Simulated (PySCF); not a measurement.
## Distorted geometries of [Cm(CH3)2]+

[Cm(CH3)2]+ (octet). PySCF 2.14.0, UKS PBE0, Cm Stuttgart RSC 1997 with ECP60, C def2-SVP, H def2-SVP; non-relativistic Hamiltonian with scalar-relativistic core potentials where named; density fitting; no spin-orbit coupling. Relaxed geometry:

```xyz
9

Cm   -1.0178    1.1370    0.0000
C     0.0545    0.0224    1.6753
H    -0.5124   -0.8788    1.9788
H     1.0543   -0.3197    1.3530
H     0.1769    0.6522    2.5771
C    -0.0277   -0.0460   -1.6792
H    -0.4294    0.2158   -2.6760
H     1.0641    0.1303   -1.6987
H    -0.1680   -1.1332   -1.5302
```

**Question.** Order these distorted geometries by energy above the relaxed one, lowest first.
A.
```xyz
9

Cm   -1.0357    1.2336    0.0935
C     0.0876   -0.1792    1.5941
H    -0.5111   -0.8169    2.0067
H     1.1425   -0.0808    1.3183
H     0.3846    0.6596    2.6055
C     0.0471   -0.2462   -1.6215
H    -0.5476    0.1513   -2.6269
H     0.9569    0.1452   -1.6615
H    -0.3297   -1.0867   -1.7081
```
B.
```xyz
9

Cm   -1.0213    1.1698   -0.0349
C     0.0458   -0.0116    1.5802
H    -0.5694   -0.8050    1.9776
H     1.0064   -0.3448    1.3092
H     0.2088    0.5743    2.6319
C    -0.0964   -0.1534   -1.5990
H    -0.4463    0.2279   -2.5903
H     1.1370    0.1207   -1.6970
H    -0.0700   -0.9980   -1.5778
```
C.
```xyz
9

Cm   -1.0712    1.0027    0.0475
C     0.1508   -0.0300    1.5766
H    -0.7119   -0.8447    1.6750
H     1.1765   -0.4789    1.4041
H     0.2738    0.7085    2.6831
C     0.0670    0.1808   -1.8076
H    -0.6111    0.0629   -2.8222
H     1.0803    0.3134   -1.3853
H    -0.1595   -1.1347   -1.3713
```

**Answer.** C (2.53 eV), B (2.56 eV), A (3.59 eV).

**Question.** Which forces (eV/Å) act in the one that lies 3.59 eV up?

**Answer.** 
```
Cm   1.32 -1.90 -0.50
C    3.88  9.79 -0.16
H   -3.01 -5.42  2.67
H    0.12 -1.85 -0.45
H   -1.53 -1.86 -2.38
C   -4.61 10.38 -0.87
H    1.44 -0.05  1.95
H    4.92  0.71 -0.32
H   -2.52 -9.79  0.06
```
Forces carry noise of the integration grid, about 0.01 to 0.03 eV/Å.

Open shells may have lower solutions than the one found.

Timing: 4 timed runs behind this (inputs of 9 atoms) took 9.3 s to 5.7 min of wall time each, on 4 threads of Arm Neoverse V1. The hosts were shared with other jobs.
